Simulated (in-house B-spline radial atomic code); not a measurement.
**Functionals against NIST's ionisation energies down a group: Be⁺ to Ra⁺**

Ionisation energies as differences of self-consistent total energies from a B-spline radial code for spherical atoms: all electrons, radial basis limit, scalar-relativistic (one-electron X2C), spin-polarised at highest spin, spherical densities; exact exchange is averaged over the determinants of each configuration. No spin-orbit coupling, Breit or QED terms. NIST's values run from ground level to ground level, so in open shells the differences also hold multiplet and fine-structure energies that spherical high-spin averages miss. Columns give computed minus NIST, in eV; a star marks a semi-empirical value. Species are left out where the tabulated value is theory, is uncertain by more than 0.12 eV, or (13 ions, such as In⁴⁺, Te⁴⁺ and Bi⁴⁺) lies off its series for all methods alike, which flatters the means a little.

```
species  shell  NIST (eV)  LDA VWN5  PBEsol   BLYP   PBE0  BHandHLYP   AM05
    Be⁺     2s      18.21     +0.05   +0.08  +0.34  +0.25      +0.29  +0.02
    Mg⁺     3s      15.04     +0.34   +0.16  +0.43  +0.22      +0.29  +0.13
    Ca⁺     4s      11.87     +0.29   +0.07  +0.24  +0.05      +0.06  +0.05
    Sr⁺     5s      11.03     +0.33   +0.09  +0.22  +0.03      +0.02  +0.07
    Ba⁺     6s      10.00     +0.31   +0.08  +0.16  0.00      -0.05  +0.06
    Ra⁺     7s      10.15     +0.31   +0.08  +0.13  -0.02      -0.09  +0.05
```

Problem. How do the methods rank, and which species is hardest?

Solution. Mean absolute (signed) differences: AM05 0.06 (+0.06) eV; PBEsol 0.09 (+0.09) eV; PBE0 0.10 (+0.09) eV; BHandHLYP 0.13 (+0.09) eV; BLYP 0.25 (+0.25) eV; LDA VWN5 0.27 (+0.27) eV. For Mg⁺, which loses a 3s electron, the nearest method is off by +0.13 eV, the largest such miss.

Time and hardware: 36 timed runs behind this took 0.07 to 1.6 s of wall time each (median 0.38 s), on one thread (processor not recorded).
